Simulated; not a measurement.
Question: Species: Th37+. Configuration: [Kr] 4d10 4f7 (the NIST ground configuration). Calculated with a radial shooting solver on a logarithmic mesh with Libxc functionals: scalar-relativistic Kohn-Sham, exchange-only LDA, spin-polarised, spherical densities, point nucleus; open shells are filled with parallel spins first (spin-orbit coupling, left out, can overturn this in heavy ions). Some entries of the table are withheld. Estimate them.

orbital  occ.  eigenvalue (eV)  <r> (bohr)  r(max) (bohr)
1s down     1        -111359.3     0.01409       0.008444
1s up       1        -111359.3     0.01409       0.008444
2s up       1        -21766.05     0.05920        0.04994
2s down     1        -21765.41     0.05920        0.04994
2p up       3        -18437.15     0.05487        0.04243
2p down     3        -18436.60     0.05487        0.04243
3s up       1        -6466.298      0.1524         0.1411
3s down     1        -6455.661      0.1522         0.1410
3p up       3        -5535.674      0.1560         0.1433
3p down     3        -5524.591      0.1558         0.1432
3d up       5        -4706.730      0.1416         0.1169
3d down     5        -4697.973      0.1414         0.1168
4s up       1        -2544.875      0.3207         0.3092
4s down     1        -2529.836      0.3212         0.3093
4p up       3        -2225.324      0.3401         0.3271
4p down     3        -2211.226      0.3407         0.3273
4d up       5        -1904.192      0.3450         0.3260
4d down     5        -1890.263      0.3458         0.3264
4f up       7        -1578.837         (1)         0.2751
4f down     0        -1562.919         (2)         0.2757
5s up       0        -1322.842         (3)         0.5893
5s down     0        -1315.496         (4)         0.5908
5p up       0        -1193.034      0.6238         0.6297
5p down     0        -1186.409      0.6260         0.6316

Answer: 
(1) 4f up <r> (bohr): 0.3261
(2) 4f down <r> (bohr): 0.3273
(3) 5s up <r> (bohr): 0.5862
(4) 5s down <r> (bohr): 0.5880

Timing: the calculation behind this needed 0.24 s on one thread (processor not recorded).
